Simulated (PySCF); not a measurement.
Si(H)(F)2(Et) (C2H6F2Si), SMILES CC[SiH](F)F. Atoms are numbered in the order given.

```xyz
11

Si     0.6360    -0.4119     0.0000
F      1.0301     0.4779     1.2938
F      1.0301     0.4779    -1.2938
C     -1.1883    -0.7299     0.0000
C     -2.0354     0.5421     0.0000
H      1.4904    -1.6232     0.0000
H     -1.4152    -1.3575    -0.8803
H     -1.4152    -1.3575     0.8803
H     -3.1110     0.3101     0.0000
H     -1.8263     1.1594    -0.8868
H     -1.8263     1.1594     0.8868
```
Charge 0, spin multiplicity 1.

Geometry: PBE0-D3(BJ)/def2-SVP. One conformer was computed; it need not be the lowest.

All values below come from HF/def2-TZVP (PySCF).

ESP charges are fitted to the potential on shells at 1.4 to 2.0 van der Waals radii. Atomic charges (e):

| atom | IAO | ESP fit | meta-Löwdin |
|---|---|---|---|
| Si1 | 1.67 | 0.82 | 1.51 |
| F2 | -0.59 | -0.32 | -0.56 |
| F3 | -0.59 | -0.32 | -0.56 |
| C4 | -0.58 | -0.15 | -0.46 |
| C5 | -0.35 | -0.16 | -0.27 |
| H6 | -0.20 | -0.13 | -0.16 |
| H7 | 0.13 | 0.05 | 0.11 |
| H8 | 0.13 | 0.05 | 0.11 |
| H9 | 0.13 | 0.05 | 0.10 |
| H10 | 0.13 | 0.06 | 0.10 |
| H11 | 0.13 | 0.06 | 0.10 |

Computed Mayer and Wiberg (Löwdin basis) orders of the bonds:
```csv
bond,Mayer,Wiberg
Si1–F2,0.96,1.61
Si1–F3,0.96,1.61
Si1–C4,1.02,1.13
C4–C5,0.96,1.30
Si1–H6,0.98,0.93
C4–H7,0.95,0.85
C4–H8,0.95,0.85
C5–H9,0.99,0.91
C5–H10,0.98,0.91
C5–H11,0.98,0.91
```
